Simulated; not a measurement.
Molecular dynamics of BClFH2NOSi

input.yaml

```yaml
crystal:
  periodic: [false, false, false]
  atoms:
    - { symbol: "N", position_ang: [-0.733403, -1.34236, 0.089368] }
    - { symbol: Si, position_ang: [0.26264, 0.039154, 0.273035] }
    - { symbol: Cl, position_ang: [2.158116, -0.541773, 0.960816] }
    - { symbol: O, position_ang: [0.485884, 0.853313, -1.234053] }
    - { symbol: B, position_ang: [-0.037824, 1.730693, -0.379618] }
    - { symbol: F, position_ang: [-0.39433, 2.972926, -0.40344] }
    - { symbol: H, position_ang: [-1.360991, -1.563537, 0.861416] }
    - { symbol: H, position_ang: [-0.288091, -2.205415, -0.223322] }
magnetization:
  spin_polarized: true
basis:
  gaussian: { orbitals: STO-3G }
hamiltonian:
  xc: hf
md:
  timestep: 4.0
  n_steps: 40
  ensemble: nve_milne
  temperature: 500.0
  initial_velocities: maxwell_boltzmann
  seed: 214559
```

Run as:

```bash
$ dft run input.yaml --threads 1 --pin off --max-ram 2048MiB --backend cpu --events-out ev --progress --plain --runs-dir out
```

It starts from a relaxed structure.

Output, in part (step lines, the closing report, with atoms numbered from 0):

```
md step     0: t =     0.00 fs  T =   500.0 K  F+E_penalty+E_count = -26979.61369670 eV  E_kin = 0.387780 eV  conserved = -26979.22591670 eV  (36 SCF iters)
md step     1: t =     4.00 fs  T =   413.5 K  F+E_penalty+E_count = -26979.45127112 eV  E_kin = 0.320727 eV  conserved = -26979.13054389 eV  (37 SCF iters)
md step     2: t =     8.00 fs  T =   834.8 K  F+E_penalty+E_count = -26978.27330462 eV  E_kin = 0.647455 eV  conserved = -26977.62584991 eV  (36 SCF iters)
md step     3: t =    12.00 fs  T = 44078436.6 K  F+E_penalty+E_count = -26716.46313949 eV  E_kin = 34185.471986 eV  conserved = 7469.00884674 eV  (81 SCF iters)
md step     4: t =    16.00 fs  T = 1188271238.6 K  F+E_penalty+E_count = -26968.97704498 eV  E_kin = 921575.634171 eV  conserved = 894606.65712645 eV  (163 SCF iters)
md step     5: t =    20.00 fs  T = 109760348.9 K  F+E_penalty+E_count = -26968.99444447 eV  E_kin = 85125.735460 eV  conserved = 58156.74101529 eV  (120 SCF iters)
md step     6: t =    24.00 fs  T = 822365100.3 K  F+E_penalty+E_count = -26969.04358533 eV  E_kin = 637793.471895 eV  conserved = 610824.42830948 eV  (119 SCF iters)
md step     7: t =    28.00 fs  T = 825043030.3 K  F+E_penalty+E_count = -26971.27529194 eV  E_kin = 639870.367303 eV  conserved = 612901.32979450 eV  (476 SCF iters)
md step     8: t =    32.00 fs  T = 130740454.4 K  F+E_penalty+E_count = -26971.29951997 eV  E_kin = 101397.065979 eV  conserved = 74428.00424239 eV  (89 SCF iters)
md step     9: t =    36.00 fs  T = 822365123.6 K  F+E_penalty+E_count = -26971.31363837 eV  E_kin = 637793.489959 eV  conserved = 610824.41410481 eV  (91 SCF iters)
md step    10: t =    40.00 fs  T = 825043114.0 K  F+E_penalty+E_count = -26971.28102432 eV  E_kin = 639870.432177 eV  conserved = 612901.38893692 eV  (87 SCF iters)
md step    11: t =    44.00 fs  T = 130740618.9 K  F+E_penalty+E_count = -26971.32036795 eV  E_kin = 101397.193577 eV  conserved = 74428.11099310 eV  (90 SCF iters)
md step    12: t =    48.00 fs  T = 822365233.6 K  F+E_penalty+E_count = -26971.37961100 eV  E_kin = 637793.575327 eV  conserved = 610824.43349977 eV  (72 SCF iters)
md step    13: t =    52.00 fs  T = 825043167.8 K  F+E_penalty+E_count = -26971.41331987 eV  E_kin = 639870.473967 eV  conserved = 612901.29843074 eV  (92 SCF iters)
md step    14: t =    56.00 fs  T = 130740629.0 K  F+E_penalty+E_count = -26971.42813533 eV  E_kin = 101397.201386 eV  conserved = 74428.01103472 eV  (87 SCF iters)
md step    15: t =    60.00 fs  T = 822365215.0 K  F+E_penalty+E_count = -26971.31832807 eV  E_kin = 637793.560847 eV  conserved = 610824.48030240 eV  (89 SCF iters)
md step    16: t =    64.00 fs  T = 825043217.2 K  F+E_penalty+E_count = -26971.30758724 eV  E_kin = 639870.512220 eV  conserved = 612901.44241654 eV  (81 SCF iters)
md step    17: t =    68.00 fs  T = 130740551.8 K  F+E_penalty+E_count = -26971.25159954 eV  E_kin = 101397.141527 eV  conserved = 74428.12771154 eV  (84 SCF iters)
md step    18: t =    72.00 fs  T = 822365171.5 K  F+E_penalty+E_count = -26971.04986015 eV  E_kin = 637793.527127 eV  conserved = 610824.71505027 eV  (83 SCF iters)
md step    19: t =    76.00 fs  T = 825043266.3 K  F+E_penalty+E_count = -26971.09259904 eV  E_kin = 639870.550288 eV  conserved = 612901.69547267 eV  (83 SCF iters)
md step    20: t =    80.00 fs  T = 130740497.7 K  F+E_penalty+E_count = -26971.22531640 eV  E_kin = 101397.099563 eV  conserved = 74428.11203075 eV  (87 SCF iters)
md step    21: t =    84.00 fs  T = 822365052.9 K  F+E_penalty+E_count = -26971.22927594 eV  E_kin = 637793.435169 eV  conserved = 610824.44367648 eV  (84 SCF iters)
md step    22: t =    88.00 fs  T = 825042971.8 K  F+E_penalty+E_count = -26971.25358889 eV  E_kin = 639870.321914 eV  conserved = 612901.30610908 eV  (89 SCF iters)
md step    23: t =    92.00 fs  T = 130740571.8 K  F+E_penalty+E_count = -26971.05397086 eV  E_kin = 101397.157056 eV  conserved = 74428.34086873 eV  (80 SCF iters)
md step    24: t =    96.00 fs  T = 822366106.1 K  F+E_penalty+E_count = -26971.04238957 eV  E_kin = 637794.251973 eV  conserved = 610825.44736763 eV  (115 SCF iters)
md step    25: t =   100.00 fs  T = 825043763.8 K  F+E_penalty+E_count = -26971.13076282 eV  E_kin = 639870.936184 eV  conserved = 612902.04320470 eV  (85 SCF iters)
md step    26: t =   104.00 fs  T = 130740788.8 K  F+E_penalty+E_count = -26971.24493845 eV  E_kin = 101397.325315 eV  conserved = 74428.31816082 eV  (87 SCF iters)
md step    27: t =   108.00 fs  T = 822365284.4 K  F+E_penalty+E_count = -26971.32900932 eV  E_kin = 637793.614700 eV  conserved = 610824.52347445 eV  (91 SCF iters)
md step    28: t =   112.00 fs  T = 825043176.8 K  F+E_penalty+E_count = -26970.94776050 eV  E_kin = 639870.480897 eV  conserved = 612901.77092013 eV  (81 SCF iters)
md step    29: t =   116.00 fs  T = 130741359.2 K  F+E_penalty+E_count = -26970.19124460 eV  E_kin = 101397.767688 eV  conserved = 74429.81422747 eV  (87 SCF iters)
md step    30: t =   120.00 fs  T = 822369896.1 K  F+E_penalty+E_count = -26969.57328042 eV  E_kin = 637797.191346 eV  conserved = 610829.85584920 eV  (101 SCF iters)
md step    31: t =   124.00 fs  T = 825048486.2 K  F+E_penalty+E_count = -26970.37628208 eV  E_kin = 639874.598665 eV  conserved = 612906.46016639 eV  (105 SCF iters)
md step    32: t =   128.00 fs  T = 130740993.2 K  F+E_penalty+E_count = -26969.98535680 eV  E_kin = 101397.483846 eV  conserved = 74429.73627308 eV  (117 SCF iters)
md step    33: t =   132.00 fs  T = 822365601.4 K  F+E_penalty+E_count = -26970.47936630 eV  E_kin = 637793.860571 eV  conserved = 610825.61898877 eV  (99 SCF iters)
md step    34: t =   136.00 fs  T = 825043333.7 K  F+E_penalty+E_count = -26965.97784808 eV  E_kin = 639870.602604 eV  conserved = 612906.86253937 eV  (100 SCF iters)
md step    35: t =   140.00 fs  T = 130795082.4 K  F+E_penalty+E_count = -26957.44878236 eV  E_kin = 101439.433281 eV  conserved = 74484.22228244 eV  (173 SCF iters)
md step    36: t =   144.00 fs  T = 822512230.3 K  F+E_penalty+E_count = -26961.74983104 eV  E_kin = 637907.580085 eV  conserved = 610948.06803739 eV  (437 SCF iters)
md step    37: t =   148.00 fs  T = 825069901.2 K  F+E_penalty+E_count = -26961.54777027 eV  E_kin = 639891.207300 eV  conserved = 612931.89731357 eV  (418 SCF iters)
md step    38: t =   152.00 fs  T = 130843491.8 K  F+E_penalty+E_count = -26960.25937474 eV  E_kin = 101476.977701 eV  conserved = 74518.95610974 eV  (516 SCF iters)
md step    39: t =   156.00 fs  T = 822457132.2 K  F+E_penalty+E_count = -26959.91744473 eV  E_kin = 637864.848178 eV  conserved = 610907.16851727 eV  (537 SCF iters)
md step    40: t =   160.00 fs  T = 825071215.7 K  F+E_penalty+E_count = -26959.90070189 eV  E_kin = 639892.226741 eV  conserved = 612934.56382271 eV  (2216 SCF iters)
Total energy: -26959.90070189 eV, -990.7580767175 hartree
Atom 0 at   207.382714   633.539328  -627.757286 Å, force    -0.000000    -0.000000     0.000000 eV/Å
Atom 1 at     0.382114    -0.761744     0.163496 Å, force    -0.553512    -0.169441    -0.242269 eV/Å
Atom 2 at     2.202232    -0.129175     0.988811 Å, force     0.534501     0.191071     0.242200 eV/Å
Atom 3 at     1.230419     0.232722    -3.451717 Å, force    -0.002349    -0.007596     0.024257 eV/Å
Atom 4 at    -1.930304     0.690749     3.559209 Å, force     0.020492    -0.012311    -0.024792 eV/Å
Atom 5 at     0.195020     4.522987    -0.511125 Å, force     0.000869    -0.001722     0.000604 eV/Å
Atom 6 at -2913.688816 -8784.816183  8731.628707 Å, force     0.000000     0.000000    -0.000000 eV/Å
Atom 7 at    12.582769   -41.571057    -9.483086 Å, force     0.000000    -0.000000    -0.000000 eV/Å
Dipole moment:    -0.601321    -0.198896    -0.260048 e Å
```

All steps were run. The conserved energy changed by up to 1.2e+08 meV per atom, so the integration failed: the time step of 4 fs is too long for the fastest motions that this run met, and the later frames carry no physical meaning.

Parted: N1–Si2 1.71 → 916.23 Å, N1–H7 1.02 → 13639.82 Å, N1–H8 1.02 → 935.94 Å, Si2–O4 1.73 → 3.84 Å, Si2–B5 1.84 → 4.36 Å, O4–B5 1.33 → 7.70 Å. It ends as B + ClSi + F + H + H + N + O. Pairs count as bonded within 1.25 times the sum of covalent radii (0.12 Å more for H–H).

Last frame:

```xyz
8
Properties=species:S:1:pos:R:3
N 207.383 633.539 -627.757
Si 0.382 -0.762 0.164
Cl 2.202 -0.129 0.989
O 1.230 0.233 -3.452
B -1.930 0.691 3.559
F 0.195 4.523 -0.511
H -2913.689 -8784.816 8731.629
H 12.583 -41.571 -9.483
```

Time of the run: 6.4 min on 1 thread of Intel(R) Xeon(R) Platinum 8259CL CPU @ 2.50GHz (Skylake/Cascade Lake), on a shared host, peak memory 0.17 GiB.
